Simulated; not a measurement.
Reactions of C₂H₁₀GeOSi (`C[O][GeH]([CH3])[SiH3]`).

Computed with an electronic-structure code on PBE0-D4/def2-TZVP structures; ΔE is electronic, products minus reactants. CCSD(T)/CBS adds triple-zeta CCSD(T) − MP2 to the extrapolated MP2 energy (def2 sets, frozen cores). This one scheme is used for every species. Functionals use def2-TZVPP. For Br, Ge outer-core shells are correlated without core-valence functions, which leaves a few kJ/mol of doubt a bond. Scalar relativity is left out up to krypton. One conformer a species, not always the lowest.

| reaction | B2PLYP (eV) | ωB97X-V (eV) | CCSD(T)/CBS(def2) (eV) |
| --- | --- | --- | --- |
| `C[O][GeH]([CH3])[SiH3]` + `[OH][Al]([Cl])[Br]` → `[SiH3][O][Al]([Cl])[Br]` + `C[O][GeH2][CH3]` | -1.03 | -0.97 | -0.98 |
| `C[O][GeH]([CH3])[SiH3]` + `OB(O)O` → `OB(O)O[SiH3]` + `C[O][GeH2][CH3]` | -0.83 | -0.79 | -0.78 |
| `C[O][GeH]([CH3])[SiH3]` + `BN[SiH3]` → `BN[SiH2][SiH3]` + `C[O][GeH2][CH3]` | 0.17 | 0.14 | 0.17 |
| `C[O][GeH]([CH3])[SiH3]` + `C#CS` → `[SiH3]C#CS` + `C[O][GeH2][CH3]` | -0.35 | -0.28 | -0.29 |
| `C[O][GeH]([CH3])[SiH3]` + `[CH3][Al]([F])[SH]` → `[CH3][Al]([F])[S][SiH3]` + `C[O][GeH2][CH3]` | -0.48 | -0.49 | -0.50 |
| `C[O][GeH]([CH3])[SiH3]` + `NC(N)O` → `NC(O)N[SiH3]` + `C[O][GeH2][CH3]` | -0.37 | -0.36 | -0.34 |

Largest T1 diagnostic: 0.013, for `[SiH3]C#CS`.

Wall-clock times of runs on species here: PBE0-D4/def2-TZVP vibrational analysis (12 runs), 32 s to 4.6 min each. They ran on 2 to 4 threads of various AMD EPYC, Arm Neoverse and Intel Xeon processors (where recorded), plus one NVIDIA H100 GPU for one of the runs. Some shared hosts and GPUs; development build.
